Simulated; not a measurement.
Results of a calculation; reference values are marked as such.
V, configuration [Ne] 3s2 3p5 3d3 4s2 4d1 (not the ground configuration). Level of theory: Dirac Kohn-Sham, PBEsol, spin-unpolarised, spherical densities, finite nucleus; open shells are shared between the two j in proportion to 2j + 1; Fermi nuclear charge, rms radius 3.6002 fm (a radial shooting solver on a logarithmic mesh with Libxc functionals).

Unscreened Slater integrals over Kohn-Sham orbitals (hartree). Large and small components are both included.

F0(4d5/2,4d5/2): 0.099352
F2(4d5/2,4d5/2): 0.049583
F4(4d5/2,4d5/2): 0.031826
F0(4d5/2,4d3/2): 0.099416
F2(4d5/2,4d3/2): 0.049603
G2(4d5/2,4d3/2): 0.049603
G4(4d5/2,4d3/2): 0.031835
F0(4d5/2,4s1/2): 0.13110
G2(4d5/2,4s1/2): 0.014370
F0(4d5/2,3d5/2): 0.13595
F2(4d5/2,3d5/2): 0.010622
F4(4d5/2,3d5/2): 0.0036893
G0(4d5/2,3d5/2): 0.0036191
G2(4d5/2,3d5/2): 0.0034145
G4(4d5/2,3d5/2): 0.0024190
F0(4d3/2,4d3/2): 0.099481
F2(4d3/2,4d3/2): 0.049623
F0(4d3/2,4s1/2): 0.13129
G2(4d3/2,4s1/2): 0.014492
F0(4d3/2,3d5/2): 0.13615
F2(4d3/2,3d5/2): 0.010657
G2(4d3/2,3d5/2): 0.0034128
G4(4d3/2,3d5/2): 0.0024192
F0(4s1/2,4s1/2): 0.31382
F0(4s1/2,3d5/2): 0.39208
G2(4s1/2,3d5/2): 0.051575
F0(3d5/2,3d5/2): 0.75131
F2(3d5/2,3d5/2): 0.34876
F4(3d5/2,3d5/2): 0.21724

The run behind this took 0.1 s on one thread of Arm Neoverse V2. The host was shared with other jobs.
